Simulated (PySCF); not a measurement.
Electric field gradients of Mo(NH3)(CO)5 ([NH3]->[Mo](<-[C-]#[O+])(<-[C-]#[O+])(<-[C-]#[O+])(<-[C-]#[O+])<-[C-]#[O+], C5H3MoNO5)

Geometry:
| atom | x (Å) | y (Å) | z (Å) |
| --- | --- | --- | --- |
| Mo1 | 0.002 | -0.003 | -0.314 |
| N2 | -0.012 | -0.008 | 2.012 |
| H3 | -0.747 | -0.608 | 2.385 |
| H4 | -0.167 | 0.920 | 2.405 |
| H5 | 0.866 | -0.348 | 2.402 |
| C6 | 0.010 | -0.011 | -2.289 |
| O7 | 0.016 | -0.018 | -3.440 |
| C8 | 2.043 | 0.006 | -0.348 |
| O9 | 3.188 | 0.012 | -0.412 |
| C10 | -2.040 | -0.003 | -0.359 |
| O11 | -3.183 | -0.002 | -0.432 |
| C12 | -0.004 | 2.038 | -0.367 |
| O13 | -0.009 | 3.182 | -0.442 |
| C14 | 0.003 | -2.045 | -0.345 |
| O15 | 0.000 | -3.189 | -0.412 |

[PySCF 2.14 with density-fitted X2C routines: field gradients with picture change; PBE0/pcSseg-1 (x2c-TZVPall-2c with s functions decontracted on Mo), two-component X2C with spin–orbit coupling (screened-nuclear two-electron part), isolated molecule, finite nuclei, PBE0-D3(BJ)/def2-SVP geometry]

Quadrupole moments (barn): 95Mo -0.022, 17O -0.02558, 14N 0.02044. Density functionals give field gradients at transition metals only roughly, most of all for d10 centres.

(1) Give Vzz, the asymmetry η and eQq/h.

(2) What do the heavy atoms' gradients become without picture change?

Results:

(1) 
```tsv
nucleus	atoms	Vzz (au)	η	eQq/h (MHz)
95Mo	Mo1	0.927	0.00	-4.79
17O	O7	-0.106	0.00	0.64
17O	O9/O11/O13/O15	-0.254	0.14	1.53
14N	N2	-0.645	0.00	-3.10
```

(2) 
```json
{"atoms": "Mo1", "with picture change": "0.927", "without": "0.980"}
```

Vzz in au. Without picture change the untransformed operator acts on decoupled orbitals, whose amplitude near the nucleus is too large.

Run time: the PySCF run behind this (15 atoms in its input) took 12 min of wall time on one thread of Arm Neoverse V2, with a peak memory of 2.2 GiB. The host was shared with other jobs.
